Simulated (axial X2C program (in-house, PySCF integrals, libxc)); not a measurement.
## FrO: from Re and ωe to a spectrum

A bond curve at the PBE0 level, with spin–orbit coupling, was computed with an in-house all-electron X2C program for linear molecules (integrals from PySCF) (basis Fr dyall-cv3z [16s18p12d6f1g], O dyall-av3z [7s6p3d2f] (cores contracted in-house)) for the state Ω = 1/2 (⟨Sz⟩ = 0.50, ⟨Lz⟩ = 0.00 at PBE0). Its fit gives Re = 2.3338 Å, ωe = 352.7 cm⁻¹, ωexe = 1.57 cm⁻¹ and αe = 1.315e-03 cm⁻¹; the masses are 223.0197 and 15.9949 u. Two-component means X2C with spin–orbit coupling and atomic mean-field Coulomb and Gaunt terms.

Task: Find the reduced mass, Be and the force constant.

Result: From the PBE0 values: μ = 14.9245 u. Be = 16.8576/(μ Re²) = 0.2074 cm⁻¹. k = 5.8918×10⁻⁷ μ ωe² = 1.09 mdyn/Å.

Task: Where do the fundamental and the first overtone lie?

Result: ν(1←0) = ωe − 2ωexe = 349.6 cm⁻¹; ν(2←0) = 2ωe − 6ωexe = 696.0 cm⁻¹.

Task: Estimate De from a Morse curve and compare with the computed well depth of 2.967 eV to Fr + O.

Result: De(Morse) = ωe²/(4ωexe) = 2.456 eV against 2.967 eV computed, a ratio of 0.83. The extrapolation falls short: long-range attraction (ionic or ion–induced dipole) or a change of character along the curve can cause this.

Task: Estimate the centrifugal constant by the Kratzer relation.

Result: D = 4Be³/ωe² = 2.87e-07 cm⁻¹.

Task: The dipole moment p changes by 6.37 D/Å at Re. What harmonic infrared intensity follows?

Result: I = 42.256 × (dp/dR)²/μ = 110 km/mol.

The state is a single determinant with fixed occupations, the lowest that a limited PBE0 search found. De is counted from the lowest determinant-based energies of the atoms at the same level, without counterpoise correction. Density functionals use the spin component along the axis (collinear). The 2c atoms are single determinants rather than J levels; their spin–orbit lowering is only partly caught, and De is too large by that part. This holds for PBE0. PBE0 can misorder states that lie within some tenths of an eV, so this need not be the ground state of the molecule. The nearest other 2c determinant of the search, Ω = 3/2, lies 0.42 eV up at the distance of the search. The functionals have no current-density term, which raises determinants with orbital currents, atoms included.

Timing: the run behind this (2 atoms in its input) took 9 s (wall time) on one thread of Arm Neoverse V1. The host was shared with other jobs, which can slow a run.
